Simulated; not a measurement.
Cost and result for the atomization energy of CH8B2Si (`BB[SiH2]C`) (12 atoms, 11 bonds).

```xyz
12

B    -0.888   -2.087    0.985
B    -0.419   -0.562    1.154
Si   -0.369    0.515   -0.565
C     1.258    1.432   -0.767
H    -2.043   -2.416    0.975
H    -0.091   -2.953    0.736
H    -0.097    0.036    2.140
H    -1.502    1.483   -0.449
H    -0.627   -0.307   -1.782
H     1.439    2.087    0.088
H     1.245    2.041   -1.674
H     2.093    0.732   -0.842
```

The species carries charge 0 and has multiplicity 1. The geometry is a stationary point of PBE0-D4/def2-TZVP. It is one conformer, not always the lowest. Program: an electronic-structure code. All runs use 2 threads of an Arm Neoverse V1 on a shared host. Times are those of one run each, without the atoms' runs, and a repeat can differ threefold. Electronic energies, without spin–orbit coupling; frozen cores. CCSD(T)/CBS adds CCSD(T) − MP2 in def2-TZVPP to the MP2 limit, and its time is that of the two runs behind it. T1 = 0.013. HSE06 is the plane-wave form, built on full-range PBE exchange.

CCSD(T)/CBS is a level of theory with its own doubt, some kJ/mol a heavy atom from the limit and from the frozen cores, so smaller differences don't rank the functionals.

| level | functions | wall time |
| --- | --- | --- |
| revPBE-D4/def2-TZVPP | 247 | 3.2 s |
| BLYP-D4/def2-TZVPP | 247 | 3.7 s |
| PBE0-D4/def2-TZVPP | 247 | 4.3 s |
| BHLYP-D4/def2-TZVPP | 247 | 4.4 s |
| HSE06-D4/def2-TZVPP | 247 | 4.7 s |
| CCSD(T)/def2-SVP | 100 | 4.8 s |
| r2SCANh-D4/def2-TZVPP | 247 | 7 s |
| PBE-QIDH/def2-TZVPP | 247 | 8.5 s |
| ωB97X-V/def2-TZVPP | 247 | 13 s |
| B97M-V/def2-TZVPP | 247 | 15 s |
| MP2/def2-QZVPP | 481 | 37 s |
| CCSD(T)/def2-TZVPP | 247 | 10 min |
| CCSD(T)/CBS(def2) | – | 11 min |

(1) What atomization energy does each give, and how far from CCSD(T)/CBS? (Estimate.)

Results:

(1) Computed: 
```csv
level,atomization (kJ/mol),difference from CCSD(T)/CBS,per bond
revPBE-D4/def2-TZVPP,4006.1,-18.9,-1.7
BLYP-D4/def2-TZVPP,4027.8,2.8,0.2
PBE0-D4/def2-TZVPP,4055.5,30.5,2.8
BHLYP-D4/def2-TZVPP,4017.7,-7.3,-0.7
HSE06-D4/def2-TZVPP,4057.4,32.4,2.9
CCSD(T)/def2-SVP,3843.4,-181.6,-16.5
r2SCANh-D4/def2-TZVPP,4066.1,41.1,3.7
PBE-QIDH/def2-TZVPP,4029.8,4.8,0.4
ωB97X-V/def2-TZVPP,4065.5,40.5,3.7
B97M-V/def2-TZVPP,4091.1,66.1,6.0
MP2/def2-QZVPP,3998.7,-26.3,-2.4
CCSD(T)/def2-TZVPP,3944.0,-81.0,-7.4
CCSD(T)/CBS(def2),4025.0,0.0,0.0
```

From r2SCAN to r2SCAN0 (25 % exact exchange), in def2-TZVPP and without D4, the atomization energy moves by −28.9 kJ/mol: exact exchange takes away binding that semilocal exchange gives to molecules. In def2-TZVPP, CCSD(T) changes the Hartree–Fock value by +766.1 kJ/mol (the triples alone add +34.3 kJ/mol) and MP2 changes it by +773.1 kJ/mol; breaking electron pairs costs correlation energy, which Hartree–Fock lacks. The D4 term adds +32.6 kJ/mol with B3LYP and +17.2 kJ/mol with PBE0; it sums over pairs of atoms, weighted by their polarisabilities, and B3LYP, whose exchange is more repulsive, gets the larger term.

B3LYP here is the variant with VWN-RPA as its local correlation; programs differ in this.
